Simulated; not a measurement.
A structure relaxed at PBE-D4/def2-SVP, charge 0, singlet:

```xyz
19

Nb   -0.254    0.727   -0.031
C     1.234    1.909    0.009
H     1.203    1.926    1.141
H     2.020    2.545   -0.430
S    -1.821    1.572    1.517
C    -3.032    0.183    1.421
H    -2.950   -0.379    0.468
H    -4.050    0.615    1.479
H    -2.871   -0.508    2.271
S     0.569   -1.365    0.690
C     2.216   -1.240    1.490
H     2.896   -0.625    0.872
H     2.625   -2.263    1.600
H     2.109   -0.786    2.494
S    -1.194    0.392   -2.177
C     0.135   -0.536   -3.061
H     1.005    0.119   -3.254
H    -0.290   -0.868   -4.027
H     0.453   -1.417   -2.470
```

(1) Give its formula, name or SMILES.

(2) Summarise the bond lengths by kind (pairs closer than 1.2 times the sum of covalent radii, bridged metal pairs left out).

## Answers

(1) Nb(CH2)(SMe)3 (C₄H₁₁NbS₃).

(2) 3 × C–S 1.84 to 1.85 Å; 3 × Nb–S 2.36 to 2.37 Å; 1 × C–Nb 1.90 Å; 11 × C–H 1.10 to 1.13 Å. The metal has 4 neighbours: C 1.90 Å, S 2.36 Å, S 2.36 Å, S 2.37 Å.

In the def2 sets Nb takes a core potential; there is no spin–orbit coupling. The restricted singlet is unstable towards broken spin symmetry in Hartree–Fock (as tested in another run); at PBE-D4/def2-SVP this wasn't settled.

Run time: the PBE-D4/def2-SVP relaxation behind this (19 atoms in its input) took 30 s on one NVIDIA H100 GPU, with 2 threads of AMD EPYC 7R13. The command was `dft run in.yaml --threads 2 --pin off --events-out ev --progress --plain --max-ram 32768MiB --backend cuda --devices 0, --max-vram 18GiB`. The host and GPU were shared, and the program was a development build.
